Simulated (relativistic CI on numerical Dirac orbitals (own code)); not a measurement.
## Inner-shell lines of Fm LXXII

These numbers are calculated, not measured: Dirac-Coulomb-Breit CI, KLI orbitals optimised for each configuration, model QED (radiative potential, 1s self-energy scaled to tabulated hydrogen-like ionisation energies), valence Slater integrals scaled by 0.9 (own radial code, finite nucleus).

Configurations in the expansion (outside the closed core [Ar]): 3d¹⁰4s, 3d⁹4s4p, 3d⁹4s4f, 3d⁹4s5p, 3d⁹4p², 3d¹⁰4p, 3d⁹4p4f. Levels of other configurations are missing.

The table holds the strongest lines. The upper levels have an inner-shell vacancy. Auger decay, open to those above the ionisation limit, is not computed, and radiative decays to configurations outside the model are missing too. Absolute energies can be off by a few tenths of a per cent, and at this charge the scaling can make term splittings too narrow, so close lines can change order. LS names give the leading component, which can be well under half, for lower levels too. Brackets number the levels in order of energy.

| λ (Å) | Upper | Lower | A (s⁻¹) | gA (s⁻¹) |
| --- | --- | --- | --- | --- |
| 3.39598 | 3d⁹4p² ²D3/2 [43] | 3d¹⁰4p ²P°3/2 [3] | 4.36e+13 | 1.74e+14 |
| 3.19339 | 3d⁹4p² ²D5/2 [70] | 3d¹⁰4p ²P°3/2 [3] | 4.36e+13 | 2.61e+14 |
| 2.7388 | 3d⁹4p4f ²P1/2 [94] | 3d¹⁰4p ²P°1/2 [2] | 1.18e+15 | 2.36e+15 |
| 2.73809 | 3d⁹4p4f ²D3/2 [95] | 3d¹⁰4p ²P°1/2 [2] | 1.14e+15 | 4.56e+15 |
| 2.73753 | 3d⁹4s4f ²P°3/2 [65] | 3d¹⁰4s ²S1/2 [1] | 1.16e+15 | 4.65e+15 |
| 2.73703 | 3d⁹4s4f ²P°1/2 [66] | 3d¹⁰4s ²S1/2 [1] | 1.15e+15 | 2.29e+15 |
| 2.73689 | 3d⁹4p4f ²P3/2 [173] | 3d¹⁰4p ²P°3/2 [3] | 1.16e+15 | 4.63e+15 |
| 2.73657 | 3d⁹4p4f ²D5/2 [174] | 3d¹⁰4p ²P°3/2 [3] | 1.14e+15 | 6.84e+15 |
| 2.73451 | 3d⁹4p4f ²S1/2 [175] | 3d¹⁰4p ²P°3/2 [3] | 1.18e+15 | 2.36e+15 |
| 2.60065 | 3d⁹4p4f ²D3/2 [124] | 3d¹⁰4p ²P°1/2 [2] | 1.46e+15 | 5.85e+15 |
| 2.60034 | 3d⁹4p4f ⁴P5/2 [189] | 3d¹⁰4p ²P°3/2 [3] | 3.36e+14 | 2.02e+15 |
| 2.60019 | 3d⁹4s4f ²P°3/2 [103] | 3d¹⁰4s ²S1/2 [1] | 6.92e+14 | 2.77e+15 |
| 2.59937 | 3d⁹4p4f ²D3/2 [190] | 3d¹⁰4p ²P°3/2 [3] | 3.20e+14 | 1.28e+15 |
| 2.59918 | 3d⁹4s4f ²P°1/2 [104] | 3d¹⁰4s ²S1/2 [1] | 1.48e+15 | 2.96e+15 |
| 2.59823 | 3d⁹4p4f ²P3/2 [192] | 3d¹⁰4p ²P°3/2 [3] | 1.15e+15 | 4.60e+15 |
| 2.59798 | 3d⁹4p4f ²P1/2 [128] | 3d¹⁰4p ²P°1/2 [2] | 1.49e+15 | 2.98e+15 |
| 2.59726 | 3d⁹4p4f ²D5/2 [194] | 3d¹⁰4p ²P°3/2 [3] | 5.25e+14 | 3.15e+15 |
| 2.59647 | 3d⁹4p4f ²S1/2 [197] | 3d¹⁰4p ²P°3/2 [3] | 1.46e+15 | 2.92e+15 |
| 2.59621 | 3d⁹4s4f ²P°3/2 [108] | 3d¹⁰4s ²S1/2 [1] | 7.81e+14 | 3.12e+15 |
| 2.59458 | 3d⁹4p4f ²D5/2 [201] | 3d¹⁰4p ²P°3/2 [3] | 5.80e+14 | 3.48e+15 |

The calculation behind this needed 0.37 s on one thread (processor not recorded).
